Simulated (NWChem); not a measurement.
System: CH8BP; SMILES of its parts BC.P

Input file for NWChem:

```
start job
memory heap 200 mb stack 900 mb global 1100 mb
geometry units angstroms noautoz
  B      0.719121    -0.648190     0.000402
  H      1.407459    -0.558396    -1.012168
  H      1.407046    -0.558291     1.013250
  C     -0.403400    -1.806521     0.000304
  H      0.110791    -2.782438     0.000255
  H     -1.054202    -1.799230    -0.890492
  H     -1.054236    -1.799279     0.891110
  P     -0.113655     1.117818     0.000299
  H     -0.959451     1.484948     1.079265
  H     -0.957656     1.485849    -1.079757
  H      0.769755     2.224165     0.001546
end
basis spherical
  B library def2-svp
  H library def2-svp
  C library def2-svp
  P library def2-svp
end
dft
  xc xwpbe 1.00 cpbe96 1.0 hfexch 1.00
  cam 0.5 cam_alpha 0.0 cam_beta 1.0
  iterations 150
  vectors input atomic output neutral.movecs
end
task dft energy
charge 1
dft
  odft
  mult 2
  vectors input atomic output cation.movecs
end
task dft energy
```

Excerpt of the output:

```
             Northwest Computational Chemistry Package (NWChem) 7.3.0
             --------------------------------------------------------

 CS  symmetry detected

                             Geometry "geometry" -> ""
                             -------------------------

 Output coordinates in angstroms (scale by  1.889725989 to convert to a.u.)

  No.       Tag          Charge          X              Y              Z
 ---- ---------------- ---------- -------------- -------------- --------------
    1 B                    5.0000     0.74811813    -0.65529968     0.00000000
    2 H                    1.0000     1.43573312    -0.56158203    -1.01270902
    3 H                    1.0000     1.43573312    -0.56158203     1.01270902
    4 C                    6.0000    -0.36786639    -1.81992952     0.00000000
    5 H                    1.0000     0.15180860    -2.79293737     0.00000000
    6 H                    1.0000    -1.01871598    -1.81632573    -0.89080100
    7 H                    1.0000    -1.01871598    -1.81632573     0.89080100
    8 P                   15.0000    -0.09458320     1.10599376     0.00000000
    9 H                    1.0000    -0.94153699     1.46881363     1.07951108
   10 H                    1.0000    -0.94153699     1.46881363    -1.07951108
   11 H                    1.0000     0.78258678     2.21729477     0.00000000

 Effective nuclear repulsion energy (a.u.)     106.0543375240

      Symmetry information
      --------------------

 Group name             Cs
 Group number              2
 Group order               2
 No. of unique centers     8

  pbe96 is a nonlocal functional; adding pw91lda local functional.

                                 NWChem DFT Module
                                 -----------------

 Summary of "ao basis" -> "ao basis" (spherical)
 ------------------------------------------------------------------------------
       Tag                 Description            Shells   Functions and Types
 ---------------- ------------------------------  ------  ---------------------
 B                          def2-svp                 6       14   3s2p1d
 H                          def2-svp                 3        5   2s1p
 C                          def2-svp                 6       14   3s2p1d
 P                          def2-svp                 8       18   4s3p1d

      Symmetry analysis of basis
      --------------------------

        a'         56
        a"         30

            General Information
            -------------------
          SCF calculation type: DFT
          Wavefunction type:  closed shell.
          No. of atoms     :    11
          No. of electrons :    34
           Alpha electrons :    17
            Beta electrons :    17
          Charge           :     0
          Spin multiplicity:     1
          Use of symmetry is: on ; symmetry adaption is: on
          Maximum number of iterations: 150
          AO basis - number of functions:    86
                     number of shells:    44
          Convergence on energy requested:  1.00D-06
          Convergence on density requested:  1.00D-05
          Convergence on gradient requested:  5.00D-04

              XC Information
              --------------
                     Hartree-Fock (Exact) Exchange  1.000
                     LC-wPBE(h)Exchange Functional  1.000
            Perdew 1991 LDA Correlation Functional  1.000 local
           PerdewBurkeErnz. Correlation Functional  1.000 non-local

           Range-Separation Parameters
           ---------------------------
           Alpha           :  0.00
           Beta            :  1.00
           Gamma           :  0.50
           Short-Range HF  :     F

             Grid Information
             ----------------
          Grid used for XC integration:  medium
          Radial quadrature: Mura-Knowles
          Angular quadrature: Lebedev.
          Tag              B.-S. Rad. Rad. Pts. Rad. Cut. Ang. Pts.
          ---              ---------- --------- --------- ---------
          B                   0.85       49           9.0       434
          H                   0.35       45          12.0       434
          C                   0.70       49          11.0       434
          P                   1.00       88          11.0       590
          Grid pruning is: on
          Number of quadrature shells:   411
          Spatial weights used:  Erf1

      Superposition of Atomic Density Guess
      -------------------------------------

 Sum of atomic energies:        -406.66069758

      Non-variational initial energy
      ------------------------------

 Total energy =    -408.360821
 1-e energy   =    -768.090524
 2-e energy   =     253.675365
 HOMO         =      -0.351978
 LUMO         =       0.082703

      Symmetry analysis of molecular orbitals - initial
      -------------------------------------------------

  Numbering of irreducible representations:

     1 a'          2 a"

  Orbital symmetries:

     1 a'          2 a'          3 a'          4 a'          5 a'
     6 a'          7 a"          8 a'          9 a'         10 a'
    11 a"         12 a'         13 a'         14 a"         15 a'
    16 a"         17 a'         18 a'         19 a'         20 a"
    21 a'         22 a"         23 a'         24 a'         25 a'
    26 a"         27 a'

   convergence    iter        energy       DeltaE   RMS-Dens  Diis-err
 ---------------- ----- ----------------- --------- --------- ---------
 d= 0,ls=0.0,diis     1   -408.7456914555 -5.15D+02  7.88D-03  3.70D-01
 d= 0,ls=0.0,diis     2   -408.7974116068 -5.17D-02  2.42D-03  3.95D-02
 d= 0,ls=0.0,diis     3   -408.8034267902 -6.02D-03  6.65D-04  5.36D-03
 d= 0,ls=0.0,diis     4   -408.8042333066 -8.07D-04  1.84D-04  1.50D-04
 d= 0,ls=0.0,diis     5   -408.8042638044 -3.05D-05  5.26D-05  1.45D-05
  Resetting Diis
 d= 0,ls=0.0,diis     6   -408.8042668367 -3.03D-06  1.85D-05  3.68D-07
 d= 0,ls=0.0,diis     7   -408.8042669663 -1.30D-07  3.78D-06  2.23D-08

         Total DFT energy =     -408.804266966307
      One electron energy =     -771.011063332894
           Coulomb energy =      291.675345517120
    Exchange-Corr. energy =      -35.522886674528
 Nuclear repulsion energy =      106.054337523995

 Numeric. integr. density =       34.000005414250

                  Occupations of the irreducible representations
                  ----------------------------------------------

                     irrep           alpha         beta
                     --------     --------     --------
                     a'               13.0         13.0
                     a"                4.0          4.0

                       DFT Final Molecular Orbital Analysis
                       ------------------------------------

 Vector   15  Occ=2.000000D+00  E=-4.280386D-01  Symmetry=a'
              MO Center=  7.0D-02, -1.0D+00,  1.1D-15, r^2= 2.6D+00
   Bfn.  Coefficient  Atom+Function         Bfn.  Coefficient  Atom+Function
  ----- ------------  ---------------      ----- ------------  ---------------
    29      0.363332   4 C  py                5      0.289241   1 B  py
    32      0.205244   4 C  py               28      0.196403   4 C  px
    65      0.194035   8 P  py                4      0.181737   1 B  px
    62      0.171653   8 P  py               39     -0.169717   5 H  s
    56     -0.137194   8 P  s                57     -0.128736   8 P  s

 Vector   16  Occ=2.000000D+00  E=-4.155580D-01  Symmetry=a'
              MO Center=  5.1D-01, -4.6D-01,  4.0D-14, r^2= 3.1D+00
   Bfn.  Coefficient  Atom+Function         Bfn.  Coefficient  Atom+Function
  ----- ------------  ---------------      ----- ------------  ---------------
     4      0.306954   1 B  px               65     -0.262277   8 P  py
    56      0.218130   8 P  s                62     -0.211220   8 P  py
    28      0.210004   4 C  px               15     -0.208693   2 H  s
    20     -0.208693   3 H  s                57      0.199845   8 P  s
     3     -0.150053   1 B  s                39      0.143824   5 H  s

 Vector   17  Occ=2.000000D+00  E=-4.083793D-01  Symmetry=a"
              MO Center=  7.7D-01, -6.9D-01, -3.8D-14, r^2= 2.7D+00
   Bfn.  Coefficient  Atom+Function         Bfn.  Coefficient  Atom+Function
  ----- ------------  ---------------      ----- ------------  ---------------
     6      0.354194   1 B  pz               15      0.284406   2 H  s
    20     -0.284406   3 H  s                16      0.180631   2 H  s
    21     -0.180631   3 H  s                30      0.172937   4 C  pz
    44     -0.148986   6 H  s                49      0.148986   7 H  s
     9     -0.142864   1 B  pz               45     -0.095668   6 H  s

 Vector   18  Occ=0.000000D+00  E= 1.132644D-01  Symmetry=a'
              MO Center=  8.9D-02,  1.1D+00, -2.1D-14, r^2= 4.2D+00
   Bfn.  Coefficient  Atom+Function         Bfn.  Coefficient  Atom+Function
  ----- ------------  ---------------      ----- ------------  ---------------
    83      1.139973  11 H  s                64     -0.962582   8 P  px
    65     -0.624429   8 P  py               27     -0.513617   4 C  s
    73     -0.420012   9 H  s                78     -0.420012  10 H  s
    40      0.330567   5 H  s                82      0.249186  11 H  s
    61     -0.222489   8 P  px                8     -0.164483   1 B  py

 Vector   19  Occ=0.000000D+00  E= 1.200005D-01  Symmetry=a"
              MO Center= -3.2D-01,  1.2D+00, -4.5D-13, r^2= 3.6D+00
   Bfn.  Coefficient  Atom+Function         Bfn.  Coefficient  Atom+Function
  ----- ------------  ---------------      ----- ------------  ---------------
    66      1.204228   8 P  pz               73     -0.964976   9 H  s
    78      0.964976  10 H  s                63      0.270130   8 P  pz
    72     -0.209327   9 H  s                77      0.209327  10 H  s
    16      0.176824   2 H  s                21     -0.176824   3 H  s
    60     -0.166022   8 P  pz               70     -0.136374   8 P  d  1

 Vector   20  Occ=0.000000D+00  E= 1.221421D-01  Symmetry=a'
              MO Center= -4.7D-01,  1.5D+00,  5.0D-13, r^2= 5.0D+00
   Bfn.  Coefficient  Atom+Function         Bfn.  Coefficient  Atom+Function
  ----- ------------  ---------------      ----- ------------  ---------------
    57      2.386321   8 P  s                73     -1.162942   9 H  s
    78     -1.162942  10 H  s                83     -0.981516  11 H  s
     3     -0.491997   1 B  s                65      0.488593   8 P  py
    27      0.417026   4 C  s                 8     -0.362712   1 B  py
    64     -0.363602   8 P  px               56      0.353291   8 P  s

     Multipole analysis of the density
     ---------------------------------

     L   x y z        total         alpha         beta         nuclear
     -   - - -        -----         -----         ----         -------
     0   0 0 0     -0.000000    -17.000000    -17.000000     34.000000

     1   1 0 0     -0.759954     -0.379977     -0.379977      0.000000
     1   0 1 0      1.488766      0.744383      0.744383     -0.000000
     1   0 0 1      0.000000      0.000000      0.000000      0.000000

     2   2 0 0    -23.581919    -33.844501    -33.844501     44.107083
     2   1 1 0      0.409105     -0.920398     -0.920398      2.249900
     2   1 0 1     -0.000000     -0.000000     -0.000000      0.000000
     2   0 2 0    -20.627392   -125.710553   -125.710553    230.793713
     2   0 1 1      0.000000      0.000000      0.000000      0.000000
     2   0 0 2    -22.202219    -21.758773    -21.758773     21.315327

                                 NWChem DFT Module
                                 -----------------

      Symmetry analysis of basis
      --------------------------

        a'         56
        a"         30

            General Information
            -------------------
          SCF calculation type: DFT
          Wavefunction type:  spin polarized.
          No. of atoms     :    11
          No. of electrons :    33
           Alpha electrons :    17
            Beta electrons :    16
          Charge           :     1
          Spin multiplicity:     2
          Use of symmetry is: on ; symmetry adaption is: on
          Maximum number of iterations: 150
          This is a Direct SCF calculation.
          AO basis - number of functions:    86
                     number of shells:    44
          Convergence on energy requested:  1.00D-06
          Convergence on density requested:  1.00D-05
          Convergence on gradient requested:  5.00D-04

              XC Information
              --------------
                     Hartree-Fock (Exact) Exchange  1.000
                     LC-wPBE(h)Exchange Functional  1.000
            Perdew 1991 LDA Correlation Functional  1.000 local
           PerdewBurkeErnz. Correlation Functional  1.000 non-local

           Range-Separation Parameters
           ---------------------------
           Alpha           :  0.00
           Beta            :  1.00
           Gamma           :  0.50
           Short-Range HF  :     F

             Grid Information
             ----------------
          Grid used for XC integration:  medium
          Radial quadrature: Mura-Knowles
          Angular quadrature: Lebedev.
          Tag              B.-S. Rad. Rad. Pts. Rad. Cut. Ang. Pts.
          ---              ---------- --------- --------- ---------
          B                   0.85       49           9.0       434
          H                   0.35       45          12.0       434
          C                   0.70       49          11.0       434
          P                   1.00       88          11.0       590
          Grid pruning is: on
          Number of quadrature shells:   411
          Spatial weights used:  Erf1

      Superposition of Atomic Density Guess
      -------------------------------------

 Sum of atomic energies:        -406.66069758

 Renormalizing density from      34.00 to     33

      Non-variational initial energy
      ------------------------------

 Total energy =    -400.472561
 1-e energy   =    -745.499626
 2-e energy   =     238.972727
 HOMO         =      -0.624321
 LUMO         =      -0.183319

   Symmetry analysis of molecular orbitals - initial alpha
   -------------------------------------------------------

  Numbering of irreducible representations:

     1 a'          2 a"

  Orbital symmetries:

     1 a'          2 a'          3 a'          4 a'          5 a'
     6 a'          7 a"          8 a'          9 a'         10 a'
    11 a"         12 a'         13 a'         14 a"         15 a'
    16 a'         17 a"         18 a'         19 a"         20 a'
    21 a'         22 a'         23 a"         24 a'         25 a'
    26 a"         27 a'

   Symmetry analysis of molecular orbitals - initial beta
   ------------------------------------------------------

  Numbering of irreducible representations:

     1 a'          2 a"

  Orbital symmetries:

     1 a'          2 a'          3 a'          4 a'          5 a'
     6 a'          7 a"          8 a'          9 a'         10 a'
    11 a"         12 a'         13 a'         14 a"         15 a'
    16 a'         17 a"         18 a'         19 a"         20 a'
    21 a'         22 a'         23 a"         24 a'         25 a'
    26 a"         27 a'

[...]
```

Level: LC-wPBE (HJS exchange hole, range parameter 0.5 per bohr)/def2-SVP, vertical spin-unrestricted ions. Geometry: optimised at PBE0/def2-SVP.
